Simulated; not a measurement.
Am58+, 37 electrons, occupied as [Kr] 4d1.

All-electron calculation, scalar-relativistic Kohn-Sham, exchange-only LDA, spin-polarised, spherical densities, point nucleus; open shells are filled with parallel spins first (spin-orbit coupling, left out, can overturn this in heavy ions). Program: a radial shooting solver on a logarithmic mesh with Libxc functionals.

Energy parts (eV):
| part | energy |
|---|---|
| total | -753446.77 |
| kinetic | 913972.67 |
| electron-nucleus | -1791839.96 |
| Hartree | 133797.52 |
| exchange | -9377.01 |

Orbitals (lengths in bohr, moments of r in powers of bohr):
orbital	occ.	eigenvalue (eV)	<1/r>	<r^4>	<r>
1s up	1	-128887.0	130.6	1.642e-07	0.01299
1s down	1	-128887.0	130.6	1.642e-07	0.01299
2s up	1	-27078.51	30.79	0.00002204	0.05450
2s down	1	-27076.85	30.79	0.00002204	0.05450
2p up	3	-22814.00	25.18	0.00002075	0.05126
2p down	3	-22812.52	25.18	0.00002075	0.05126
3s up	1	-9243.047	11.47	0.0007349	0.1391
3s down	1	-9241.837	11.47	0.0007344	0.1391
3p up	3	-8058.107	9.910	0.0008782	0.1434
3p down	3	-8056.784	9.911	0.0008775	0.1434
3d up	5	-7120.596	9.159	0.0006579	0.1300
3d down	5	-7118.974	9.160	0.0006574	0.1300
4s up	1	-4376.504	5.531	0.01053	0.2782
4s down	1	-4371.991	5.531	0.01053	0.2782
4p up	3	-3939.443	4.943	0.01314	0.2923
4p down	3	-3934.982	4.942	0.01315	0.2923
4d up	1	-3566.801	4.600	0.01330	0.2892
4d down	0	-3562.327	4.599	0.01331	0.2893

The highest occupied level is 4d up at -3566.8 eV. Summed over all electrons, <r^2> = 1.261 bohr^2, which gives a Langevin (diamagnetic) susceptibility term of -0.999 x 10^-6 cm^3/mol. For comparison, the ionisation energy in NIST's Atomic Spectra Database is 3641 eV (theoretical). In exact Kohn-Sham theory the highest level is minus the ionisation energy; the functional's error, spin-orbit coupling or QED terms that a run lacks, the filling of open shells and the uncertainty of a tabulated value can all part the two. The density falls to 0.001 e/bohr^3 at r = 0.78 bohr.

The calculation behind this took 0.2 s of wall time on one thread (processor not recorded).
